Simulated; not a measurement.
Input:
A basis named .json is the Basis Set Exchange file of that set.

Input:
```yaml
crystal:
  periodic: [false, false, false]
  atoms:
    - {symbol: Ge, position_ang: [-0.17166498, 0.01610315, 0.25299956]}
    - {symbol: O, position_ang: [-1.13774703, -1.22265243, -0.40045561]}
    - {symbol: F, position_ang: [0.02314146, 1.44216773, -0.86529782]}
    - {symbol: F, position_ang: [1.59855361, -0.41262120, 0.32170436]}
basis:
  gaussian:
    orbitals: cc-pVTZ
    fitting: {mean_field: def2-universal-jkfit, correlation: cc-pVTZ-RIFIT.json}
total_charge: -1
magnetization: {spin_polarized: true, initial_magnetization: 1}
correlation: {method: mp2, electrons: outside_noble_gas}
```

**Question.** Predict the final energy.

**Answer.** -2350.19418 Eh (RI-MP2/cc-pVTZ). The reference is an unrestricted doublet, and 17 core orbitals, including Ge 3d, are left uncorrelated. The basis has 133 functions.
